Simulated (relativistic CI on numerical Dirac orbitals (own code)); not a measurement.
Radial parameters of Bk LXIII

Method of calculation: Dirac-Coulomb-Breit CI, KLI orbitals optimised for each configuration, model QED (radiative potential, 1s self-energy scaled to tabulated hydrogen-like ionisation energies), unscaled Slater integrals (own radial code, finite nucleus).

Slater integrals F^k, G^k are unscaled and averaged over j, outside the closed core [Ar] 3d10; ζ comes from projecting the Hamiltonian with its Breit term on Σ l·s of the shell.

- 4s²4p⁵: ζ(4p) = 2.1948e+06 cm⁻¹; <r>(4p) = 0.2795, <r^2>(4p) = 0.0889 (bohr units).
- 4s²4p⁴4d: F^2(4p,4p) = 357900, ζ(4p) = 2.1967e+06, F^2(4p,4d) = 354380, G^1(4p,4d) = 433230, G^3(4p,4d) = 278570, ζ(4d) = 261440 cm⁻¹; <r>(4p) = 0.2795, <r^2>(4p) = 0.08891, <r>(4d) = 0.2783, <r^2>(4d) = 0.08875 (bohr units).
- 4s²4p⁴4f: F^2(4p,4p) = 357750, ζ(4p) = 2.1923e+06, F^2(4p,4f) = 363590, G^2(4p,4f) = 268350, G^4(4p,4f) = 201930, ζ(4f) = 56305 cm⁻¹; <r>(4p) = 0.2796, <r^2>(4p) = 0.089, <r>(4f) = 0.2533, <r^2>(4f) = 0.0721 (bohr units).

Averages of the first 10 configurations, taken without configuration mixing, which lowers the lowest level and can move excited configurations by several eV; other configurations of the list can lie among them:

| Configuration | Parity | States | Average energy above the lowest level (eV) |
| --- | --- | --- | --- |
| 4s²4p⁵ | odd | 6 | 137.5 |
| 4s²4p⁴4d | even | 150 | 568.2 |
| 4s4p⁶ | even | 2 | 597.6 |
| 4s²4p⁴4f | odd | 210 | 894.6 |
| 4s4p⁵4d | odd | 120 | 1021.3 |
| 4s4p⁵4f | even | 168 | 1348.0 |
| 4s²4p³4d4f | even | 2800 | 1326.5 |
| 4s4p⁴4d² | even | 1350 | 1449.7 |
| 4p⁶4d | even | 10 | 1490.6 |
| 4p⁶4f | odd | 14 | 1817.5 |

Time and hardware: the calculation behind this took 2.3 s on one thread of Intel Xeon Platinum 8259CL (Skylake/Cascade Lake). The host was shared with other jobs, which can slow a run.
